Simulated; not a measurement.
A set of 12 reactions (redistribution), with CCSD(T)/CBS values in kJ/mol:

```
                                                                                 reaction     ΔE
              `C=C[SiH](Cl)Cl` + `N[SiH2]N[SiH2]O` → `N[SiH](Cl)Cl` + `C=C[SiH2]N[SiH2]O`    3.3
                          `S=C[SiH2]S` + `CO[SiH2][SeH]` → `CO[SiH2]S` + `S=C[SiH2][SeH]`   -0.2
          `NC1=N[SiH]1S` + `C=[C]([SiH3])[GeH3]` → `NC1=N[SiH]1[SiH3]` + `C=[C](S)[GeH3]`  103.1
`O[SiH](Cl)[SiH2]F` + `F[Si](F)(Cl)O[SiH3]` → `O[SiH](Cl)O[Si](F)(F)Cl` + `F[SiH2][SiH3]`  -35.2
            `CC[SiH2][AlH2]` + `OB[SiH]1C[SiH2]1` → `[AlH2][SiH2][SiH]1C[SiH2]1` + `CCBO`  -59.6
`[PH2][Al]1[BH][CH2]1` + `[CH3][InH][CH2]O` → `[CH3][InH][PH2]` + `O[CH2][Al]1[BH][CH2]1`  -18.1
                      `C[O][Al]([F])[Cl]` + `COB(F)Cl` → `C[O][Al]([Cl])[O]C` + `FB(F)Cl`   50.1
                          `F[SiH2]N[SiH2]Cl` + `CCB(O)O` → `OB(O)[SiH2]F` + `CCN[SiH2]Cl`  176.6
        `C[SiH](O)Cl` + `O[SiH](O)O[Si](O)(F)F` → `O[SiH](Cl)O[Si](O)(F)F` + `C[SiH](O)O`   10.4
        `C[CH2][Al]([Cl])[Cl]` + `[SiH3][SiH2]I` → `[Cl][Al]([Cl])[I]` + `CC[SiH2][SiH3]`  -51.5
  `N[SiH](O)[Si](N)(O)O` + `[SiH2]1[SiH2]S1` → `N[Si@H](O)[Si@H](N)O` + `O[SiH]1[SiH2]S1`   31.8
         `C[NH][GeH2][OH]` + `C[SiH](O)O[SiH2]O` → `C[SiH](O)[O][GeH2][OH]` + `CN[SiH2]O`   20.8
```

Gas-phase electronic energies from the program, PBE0-D4/def2-TZVP geometries. CBS: MP2 limit from def2 TZ/QZ plus the TZ coupled-cluster correction, frozen cores. This one scheme is used for every species. Functionals use def2-TZVPP. B3LYP here is the variant with VWN-RPA as its local correlation; programs differ in this. def2 core potentials past Kr. For Ge, I, In, Se outer-core shells are correlated without core-valence functions, which leaves a few kJ/mol of doubt a bond. Scalar relativity is left out up to krypton. Each species was taken in one conformer, which may not be the lowest. Close contacts that the SMILES don't draw, and that count in the energies: H···Al 1.99 Å in `[AlH2][SiH2][SiH]1C[SiH2]1`; H···Al 1.98 Å in `[PH2][Al]1[BH][CH2]1`; H···Al 1.99 Å in `O[CH2][Al]1[BH][CH2]1`.

(1) Give the mean, mean absolute and largest difference (level minus CCSD(T)/CBS, kJ/mol) for: PBE-D4, r2SCAN-D4, PBE0-D4, B3LYP-D4, ωB97M-V, PBE, r2SCAN, PBE0, B3LYP, MP2/def2-TZVPP, CCSD(T)/def2-TZVPP, HF/def2-QZVPP, HF/CBS(def2), CCSD/CBS(def2). (Estimate.)

The largest T1 diagnostic in the set is 0.016, for `NC1=N[SiH]1[SiH3]` (customary mark 0.02).

CCSD(T)/CBS is a level of theory with its own doubt, and the functionals carry their triple-zeta basis error, so these figures describe this set and don't rank the functionals.

## Answers

(1) The program gave:
```csv
level,mean,mean absolute,largest
PBE-D4,-5.2,5.9,-21.9
r2SCAN-D4,-2.6,2.7,-8.7
PBE0-D4,-3.7,3.9,-12.1
B3LYP-D4,-1.9,3.6,-9.7
ωB97M-V,-0.8,2.1,-4.5
PBE,-4.0,5.9,-21.8
r2SCAN,-2.3,2.5,-9.0
PBE0,-2.7,3.6,-11.8
B3LYP,-0.1,5.2,15.6
MP2/def2-TZVPP,0.3,2.0,7.1
CCSD(T)/def2-TZVPP,-0.9,1.5,-4.8
HF/def2-QZVPP,3.7,7.1,26.7
HF/CBS(def2),3.8,7.1,26.7
CCSD/CBS(def2),0.9,1.3,4.2
```

Wall times of runs on species here (4 to 15 atoms): PBE-D4/def2-TZVPP single point (48 runs), 0.9 to 12 s each on 2 to 4 threads, plus one NVIDIA H100 GPU for 8 of the runs; r2SCAN-D4/def2-TZVPP single point (48 runs), 1.5 to 12 s each on 2 to 4 threads, plus one NVIDIA H100 GPU for 8 of the runs; B97M-V/def2-TZVPP single point (29 runs), 2.5 to 20 s each on 2 to 4 threads; CCSD(T)/def2-QZVPP single point, 14 s on one NVIDIA H100 GPU, with 2 threads; PBE0-D4/def2-TZVP relaxation (48 runs), 6 s to 2.6 min each on 2 to 4 threads, plus one NVIDIA H100 GPU for 10 of the runs; PBE0-D4/def2-TZVP vibrational analysis (29 runs), 17 s to 4.5 min each on 2 to 4 threads, plus one NVIDIA H100 GPU for 2 of the runs. They ran on various AMD EPYC, Arm Neoverse and Intel Xeon processors (where recorded). Some hosts and some GPUs were shared, and the program was a development build.
